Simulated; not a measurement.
Isoelectronic series with 17 electrons, each ion in its NIST ground configuration. Calculated with a radial shooting solver on a logarithmic mesh with Libxc functionals: scalar-relativistic Kohn-Sham, r2SCAN, spin-polarised, spherical densities, finite nucleus; open shells are filled with parallel spins first (spin-orbit coupling, left out, can overturn this in heavy ions); meta-GGA in the generalised Kohn-Sham scheme; Fermi nuclear charge, rms radius of each element as measured or else 0.836 A^(1/3) + 0.57 fm. Total energies (hartree) and orbital eigenvalues (hartree):

ion,configuration,E (hartree),3p down,3p up
Sn33+,[Ne] 3s2 3p5,-5343.55906,-78.41005,-78.70284
Cs38+,[Ne] 3s2 3p5,-6590.4354,-101.3536,-101.6843
Nd43+,[Ne] 3s2 3p5,-7983.4848,-127.3398,-127.7088
Tb48+,[Ne] 3s2 3p5,-9529.1542,-156.4316,-156.8391
Yb53+,[Ne] 3s2 3p5,-11235.0064,-188.6994,-189.1458
Re58+,[Ne] 3s2 3p5,-13110.1959,-224.2223,-224.7081
Hg63+,[Ne] 3s2 3p5,-15165.3474,-263.0882,-263.6138
At68+,[Ne] 3s2 3p5,-17413.3668,-305.3942,-305.9602
Th73+,[Ne] 3s2 3p5,-19869.1596,-351.2482,-351.8552
Am78+,[Ne] 3s2 3p5,-22552.3063,-400.7678,-401.4165
Fm83+,[Ne] 3s2 3p5,-25487.0395,-454.0825,-454.7737
Db88+,[Ne] 3s2 3p5,-28701.1676,-511.3355,-512.0701
Ds93+,[Ne] 3s2 3p5,-32231.9063,-572.6831,-573.4620

Timing: 13 timed runs behind this took 0.12 to 0.15 s of wall time each (median 0.14 s), on one thread (processor not recorded).
